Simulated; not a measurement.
Q: These are the eigenvalues of the occupied orbitals of an atom or ion with whole-number occupations (hartree). Calculated with a radial shooting solver on a logarithmic mesh with Libxc functionals: Dirac Kohn-Sham, PBEsol, spin-unpolarised, spherical densities, point nucleus.

| orbital | eigenvalue |
|---|---|
| 1s1/2 | -8260.894 |
| 2s1/2 | -1728.382 |
| 2p1/2 | -1673.678 |
| 2p3/2 | -1124.191 |
| 3s1/2 | -468.6498 |
| 3p1/2 | -445.2366 |
| 3p3/2 | -310.8488 |
| 3d3/2 | -280.2778 |
| 3d5/2 | -259.3745 |
| 4s1/2 | -137.9158 |
| 4p1/2 | -126.9616 |
| 4p3/2 | -87.96497 |
| 4d3/2 | -72.90670 |
| 4d5/2 | -67.11753 |
| 4f5/2 | -47.44240 |
| 4f7/2 | -45.70981 |
| 5s1/2 | -38.16424 |
| 5p1/2 | -33.27398 |
| 5p3/2 | -21.64783 |
| 5d3/2 | -15.12629 |
| 5d5/2 | -13.58004 |
| 6s1/2 | -8.18653 |
| 6p1/2 | -6.31899 |
| 5f5/2 | -5.75118 |
| 5f7/2 | -5.39198 |
| 6p3/2 | -3.53871 |
| 6d3/2 | -1.43262 |
| 6d5/2 | -1.17750 |
| 7s1/2 | -1.02215 |
| 7p1/2 | -0.54306 |
| 7p3/2 | -0.20210 |

Which element is it, and in what charge state? The configuration may be excited. Open shells, if any, are shared by 2j + 1.

A: Z = 118, oganesson, charge 0: Og in [Rn] 5f14 6d10 7s2 7p6. The list shows which subshells hold electrons but not how many an open one holds; the 1s level, -8260.9 hartree, gives Z - s = 128.5 by -(Z - s)^2/2, which with screening and relativity narrows Z to a few neighbours, and the depths of the outer levels then fix element, charge and occupations together.

The calculation behind this took 2.8 s on one thread (processor not recorded).
